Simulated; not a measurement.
The gradient vanishes at this geometry of Si(SiH3)4 (point group very nearly C3v, relaxed from a Cs start).

```xyz
17

Si    -0.0096     0.0000     0.0047
Si    -0.1267     0.0000     2.3515
H     -1.5519     0.0000     2.8105
H      0.5517    -1.2148     2.9046
H      0.5517     1.2148     2.9046
Si     2.2544     0.0000    -0.6677
H      3.1605     0.0000     0.5244
H      2.5609    -1.2133    -1.4898
H      2.5609     1.2133    -1.4898
Si    -1.0696     1.9196    -0.8396
H     -0.9955     1.9362    -2.3350
H     -2.5105     1.9517    -0.4338
H     -0.4004     3.1533    -0.3181
Si    -1.0696    -1.9196    -0.8396
H     -0.9955    -1.9362    -2.3350
H     -0.4004    -3.1533    -0.3181
H     -2.5105    -1.9517    -0.4338
```
Charge 0, spin multiplicity 1.

### Question
A frequency calculation with PBE/def2-TZVP, restricted follows. What does it show?

### Answer
First-order saddle, 80i cm⁻¹. Vibrational wavenumbers (cm⁻¹): 80i, 76, 76, 81, 85, 88 (the lowest ones). The lowest imaginary mode moves mainly H8, H9, H7. Stepping along it and relaxing lowers the energy by 2.92 kJ/mol: the bonds are kept, in a shape that is tetrahedral (that point against this one: another conformation, H–Si–Si–Si torsions 60° against 0/60°), and the point group is then Td (minimum).
